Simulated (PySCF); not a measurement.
(MeMg-mu-H)2, C2H8Mg2.
Structure used (PBE0-D3(BJ)/def2-SVP), in Å, numbered top down from 1:
```
atom  x, y, z in Å
Mg1   -0.1741   -1.3607   -0.2799
C2    -0.4538   -3.3903   -0.6889
H3     0.3609   -0.2844    1.1760
Mg4    0.1826    1.3626    0.2648
C5     0.4557    3.3904    0.6875
H6    -0.3512    0.2868   -1.1943
H7     0.3181   -4.0214   -0.2163
H8    -0.4335   -3.6049   -1.7709
H9    -1.4277   -3.7490   -0.3119
H10    0.5095    4.0089   -0.2241
H11   -0.3701    3.7932    1.3000
H12    1.3836    3.5688    1.2580
```

Theory: PBE0-D3(BJ)/def2-SVP geometry optimisation, gas phase in PySCF.

Question: Which atoms are bound to Mg1, and at what distances?

Answer: 3 atoms: H3 1.888 Å, H6 1.892 Å, C2 2.089 Å. The nearest atom not counted as bound is H9, at 2.70 Å (others tie with it).

Question: List the angles at Mg1.

Answer: 
| angle | degrees | distance of the outer atoms (Å) |
| --- | --- | --- |
| C2–Mg1–H3 | 138.0 | 3.71 |
| C2–Mg1–H6 | 137.6 | 3.71 |
| H3–Mg1–H6 | 84.4 | 2.54 |

Question: What is the shape at Mg1?

Answer: Planar: angles 138.0°, 137.6° and 84.4°, sum 360.0°, 0.00 Å off the plane of its three neighbours.

Question: What are the other bond lengths?

Answer: C2–H7 and 5 like bonds 1.104 Å.

Question: Give some angles away from the centre.

Answer: Mg1–H3–Mg4 95.6°.

Point group: near Cs, missed by 0.09 Å at most; the miss may be what the optimiser left on a soft mode. Charge 0, singlet. No PBE0-D3(BJ)/def2-SVP frequencies stand behind this structure, so it isn't proved a minimum.

The run took 61 s on an x86-64 server with one thread, no GPU, shared host. These figures are those of the optimisation.
